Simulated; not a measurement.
A nudged elastic band was laid between two geometries of CH7BClN (11 atoms, charge 0, multiplicity 1).

Theory: RKS PBE0-D4/6-31G*.

* movable images: 5
* climbing image: yes
* spring: 5.0 eV/Å²
* optimiser: quadratic models (default)
* start path: through a guess of the saddle point
* force threshold: 0.05 eV/Å
* iteration limit: 60
* end points: relaxed

Initial state:

```xyz
11
Properties=species:S:1:pos:R:3
B 0.089 0.191 0.084
H 0.209 -0.684 0.906
Cl 1.587 0.304 -1.018
H -0.940 0.172 -0.547
N 0.083 1.584 0.923
H 1.002 1.679 1.359
C -0.225 2.794 0.135
H -1.226 2.680 -0.283
H -0.174 3.693 0.754
H 0.497 2.854 -0.680
H -0.589 1.480 1.683
```

Final state:

```xyz
11
Properties=species:S:1:pos:R:3
B 0.379 0.579 -0.829
H -0.726 0.457 2.962
Cl 1.629 -0.678 -0.953
H -0.635 0.451 -1.446
N 0.601 1.684 -0.022
H 1.477 1.761 0.480
C -0.313 2.789 0.174
H -1.218 2.612 -0.411
H -0.599 2.887 1.228
H 0.130 3.737 -0.154
H -0.411 0.467 2.288
```

**Question.** Which bonds break or form, and what moves?

**Answer.** Bonds broken: B1–H2, N5–H11. Bonds formed: H2–H11. CH7BClN becomes CH5BClN + H2.

**Question.** Give the energies along the band, and the barrier.

**Answer.** The forces met the threshold. The highest image is number 4 of 0 to 6, 2.04 eV above the first end and 1.79 eV above the last; the last end lies 0.25 eV above the first. Beside the main top the profile has a ripple of under 15 meV (maxima at images 2, 4), which may be a very shallow well or noise. Neighbouring images differ by up to 2.0 eV, so the band resolves the path poorly. A vibrational analysis at the climbing image gives one clearly imaginary mode, 1362i cm⁻¹: a first-order saddle point. The orbitals stay closed-shell, which can raise the energy where a bond breaks towards radicals; this wasn't checked here.

```tsv
image	path coordinate (Å)	energy (eV)	B1–H2 (Å)	N5–H11 (Å)	H2–H11 (Å)
0	0.00	0.00	1.21	1.02	2.43
1	2.92	0.01	1.21	1.02	2.40
2	5.83	0.01	1.21	1.02	2.46
3	8.75	0.01	1.21	1.02	2.61
4	11.67	2.04	1.39	1.42	0.97
5	14.85	0.25	3.89	2.71	0.74
6	18.03	0.25	3.95	2.80	0.74
```

**Question.** What is the geometry of the highest image?

**Answer.** 
```xyz
11
Properties=species:S:1:pos:R:3
B 0.026 0.347 0.424
H 0.502 0.075 1.701
Cl 0.848 -0.870 -0.639
H -1.156 0.238 0.575
N 0.508 1.803 0.312
H 1.412 1.896 -0.137
C -0.431 2.853 -0.039
H 0.032 3.837 0.082
H -0.793 2.757 -1.073
H -1.296 2.803 0.627
H 0.660 1.007 1.484
```

Run time: 16 min on 1 thread of Arm Neoverse V1, on a shared host, peak memory 0.16 GiB.
